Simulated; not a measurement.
C₃H₆Si (`CC#C[SiH3]`), one more setting.

```yaml
crystal:
  periodic: [false, false, false]
  atoms:
    - {symbol: C, position_ang: [-0.786465, 1.788375, -1.068221]}
    - {symbol: C, position_ang: [-0.273358, 0.625810, -0.375780]}
    - {symbol: C, position_ang: [0.155630, -0.345363, 0.202606]}
    - {symbol: Si, position_ang: [0.804066, -1.800812, 1.070134]}
    - {symbol: H, position_ang: [-0.095414, 2.630134, -0.978196]}
    - {symbol: H, position_ang: [-1.749848, 2.094196, -0.652814]}
    - {symbol: H, position_ang: [-0.926902, 1.576708, -2.131083]}
    - {symbol: H, position_ang: [0.229837, -3.037927, 0.482952]}
    - {symbol: H, position_ang: [0.442614, -1.735280, 2.508894]}
    - {symbol: H, position_ang: [2.282939, -1.846840, 0.944407]}
basis:
  gaussian: {orbitals: cc-pVTZ-DK}
magnetization: {spin_polarized: false, initial_magnetization: 2}
hamiltonian: {xc: {name: LC-wPBE}}
```

```sh
$ dft run in.yaml --threads 2 --pin off --events-out ev --progress --plain --max-ram 4352MiB
```

Output, abridged:

```
Functional definition: LC-wPBE
1124 factors; their error is unknown
386 factors; integrals over basis functions are off by at most 2.0e-5 eV
mean field evaluation 1: about -11088.4941 eV, gradient 3.8e1 eV
mean field evaluation 2: about -11086.9223 eV, gradient 4.0e1 eV
mean field evaluation 4: about -11093.3402 eV, gradient 3.1e0 eV
mean field evaluation 8: about -11093.4581 eV, gradient 5.9e-1 eV
mean field evaluation 16: about -11094.0161 eV, gradient 7.9e-2 eV
mean field evaluation 32: about -11093.9714 eV, gradient 1.5e0 eV
mean field -11093.97851945 eV, -407.6961908212 hartree, gradient 7.4e-6 eV, S^2 2.000000; 4 other end points of the search recorded, 0 dependent functions left out
reference -11093.97851946 eV, -407.6961908215 hartree; 20, 18 occupied and 188, 190 virtual orbitals, 1124 factors
Total energy: -11093.97851946 eV, -407.6961908215 hartree
Relativity: scalar
```

Hardware: 2 threads of an Arm Neoverse V1 on a shared host. Wall time 27 s, peak host memory 0.6 GiB.
